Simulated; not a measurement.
Computed with an electronic-structure code on PBE0-D4/def2-TZVP structures; ΔE is electronic, products minus reactants. CCSD(T)/CBS adds triple-zeta CCSD(T) − MP2 to the extrapolated MP2 energy (def2 sets, frozen cores). This one scheme is used for every species. Functionals use def2-TZVPP. For Ge outer-core shells are correlated without core-valence functions, which leaves a few kJ/mol of doubt a bond. Scalar relativity is left out up to krypton. Each species was taken in one conformer, which may not be the lowest.

Consider the cleavage of the Ge–Si bond: `C[SiH2][GeH2][F]` + `BCS` → `BC[S][GeH2][F]` + `C[SiH3]`.

| level | ΔE (eV) |
| --- | --- |
| r2SCAN-D4 | -0.46 |
| ωB97M-V | -0.47 |
| r2SCAN | -0.46 |
| MP2/def2-TZVPP | -0.55 |
| HF/def2-QZVPP | -0.54 |
| MP2/def2-QZVPP | -0.55 |
| MP2/CBS(def2) | -0.55 |
| CCSD/CBS(def2) | -0.46 |

Task: What does CCSD(T)/CBS give? (Estimate.)

Result: the program gave: -0.47 eV. The listed levels differ from it by 0.01, 0.00, 0.01, -0.08, -0.07, -0.08, -0.08, 0.01 eV.

Largest T1 diagnostic among the species: 0.012.

CCSD(T)/CBS has its own doubt, a few kJ/mol and more with outer-core shells, so smaller differences from it don't rank the levels.

Wall-clock times of runs on species here (8 to 11 atoms): PBE0-D4/def2-TZVPP single point (4 runs), 0.7 to 3.9 s each; CCSD(T)/def2-TZVPP single point (4 runs), 3.9 s to 5.1 min each. They ran on 2 to 4 threads of Arm Neoverse V1 or Arm Neoverse V2. The hosts were shared, and the program was a development build.
